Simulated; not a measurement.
A set of 12 reactions (group exchange), with CCSD(T)/CBS values in kJ/mol:

```tsv
reaction	ΔE
`[CH3][Y]([CH3])[Cl]` + `FC1=CN1` → `[CH3][Y]([F])[Cl]` + `CC1=CN1`	-340.9
`[OH][GeH2][SiH2]S` + `N=CO` → `[OH][GeH2][SiH3]` + `N=C(O)S`	98.6
`C[B](F)[GeH3]` + `OCO` → `O[B](F)[GeH3]` + `CCO`	-150.2
`C=[CH][AlH][CH3]` + `OCC[SiH2]Cl` → `C=[CH][AlH][SiH2]Cl` + `CCCO`	38.7
`BBC(C)=O` + BH₃ → `BC(C)=O` + `BB`	-3.0
`O/C=C(/Cl)[SeH]` + `O=[CH][GeH3]` → `O=[CH][GeH2][SeH]` + `O/C=C\Cl`	-128.0
`CN([SiH2]O)[SiH](O)F` + `B1C=C1` → `CC1=CB1` + `O[SiH2]N[SiH](O)F`	-64.8
`[SeH][SiH2][TeH]` + `CCCI` → `CC[SiH2][SeH]` + `[TeH]CI`	74.6
`[F][GeH2][SH]` + `CC(Cl)C=N` → `C[CH](Cl)[GeH2][F]` + `N=CS`	69.5
`C[Te]C(C)=N` + `OBO` → `C[Te]B(O)O` + `CC=N`	-48.8
`[CH3][GaH][CH2]O` + `CF` → `[CH3][GaH][CH2]F` + CH₃OH	-1.9
`NCC(F)F` + `CC=O` → `NCCC=O` + `FCF`	32.5
```

Gas-phase electronic energies from the program, PBE0-D4/def2-TZVP geometries. CCSD(T)/CBS adds triple-zeta CCSD(T) − MP2 to the extrapolated MP2 energy (def2 sets, frozen cores). This one scheme is used for every species. Double bonds are as drawn, so ΔE can hold a change between cis and trans. Functionals use def2-TZVPP. B3LYP here is the variant with VWN-RPA as its local correlation; programs differ in this. Elements past krypton have def2 core potentials. For Ga, Ge, I, Se, Te, Y outer-core shells are correlated without core-valence functions, which leaves a few kJ/mol of doubt a bond. Scalar relativity is left out up to krypton. Each species was taken in one conformer, which may not be the lowest. Close contacts that the SMILES don't draw, and that count in the energies: O···B 1.75 Å in `BC(C)=O`.

Question: Give the mean, mean absolute and largest difference (level minus CCSD(T)/CBS, kJ/mol) for: PBE-D4, r2SCAN-D4, PBE0-D4, B3LYP-D4, ωB97M-V, B2PLYP, PBE, r2SCAN, PBE0, HF/def2-TZVPP, MP2/def2-TZVPP, MP2/def2-QZVPP, HF/CBS(def2), CCSD/CBS(def2). (Estimate.)

Answer: The calculation gave: 
| level | mean | mean absolute | largest |
| --- | --- | --- | --- |
| PBE-D4 | 0.2 | 6.4 | 19.6 |
| r2SCAN-D4 | 0.8 | 4.5 | 12.7 |
| PBE0-D4 | -0.1 | 4.6 | 12.7 |
| B3LYP-D4 | 0.9 | 3.0 | 8.1 |
| ωB97M-V | 0.9 | 3.8 | 8.6 |
| B2PLYP | -0.6 | 1.9 | -5.9 |
| PBE | -1.0 | 7.1 | 20.3 |
| r2SCAN | 0.4 | 4.7 | 12.7 |
| PBE0 | -1.2 | 5.9 | 13.1 |
| HF/def2-TZVPP | -0.8 | 8.8 | 20.7 |
| MP2/def2-TZVPP | 0.1 | 2.4 | 8.0 |
| MP2/def2-QZVPP | -0.4 | 3.3 | 9.3 |
| HF/CBS(def2) | -1.2 | 9.0 | 20.8 |
| CCSD/CBS(def2) | -0.4 | 1.7 | -4.1 |

The largest T1 diagnostic in the set is 0.019, for `BBC(C)=O` (customary mark 0.02).

CCSD(T)/CBS is a level of theory with its own doubt, and the functionals carry their triple-zeta basis error, so these figures describe this set and don't rank the functionals.

Wall-clock times of runs on species here (4 to 15 atoms): PBE-D4/def2-TZVPP single point (48 runs), 0.5 to 15 s each on 2 to 4 threads, plus one NVIDIA H100 GPU for 2 of the runs; B3LYP-D4/def2-TZVPP single point (48 runs), 0.55 to 29 s each on 2 to 4 threads, plus one NVIDIA H100 GPU for 2 of the runs; B97M-V/def2-TZVPP single point (33 runs), 1.1 to 20 s each on 2 to 4 threads; MP2/def2-QZVPP single point (38 runs), 3.2 s to 2.2 min each on 2 to 4 threads, plus one NVIDIA H100 GPU for 3 of the runs; PBE0-D4/def2-TZVP relaxation (48 runs), 2 s to 4.6 min each on 2 to 4 threads, plus one NVIDIA H100 GPU for 3 of the runs; PBE0-D4/def2-TZVP vibrational analysis (33 runs), 3.5 s to 4.6 min each on 2 to 4 threads. They ran on various AMD EPYC, Arm Neoverse and Intel Xeon processors (where recorded). Some hosts and some GPUs were shared with other jobs. The program was a development build.
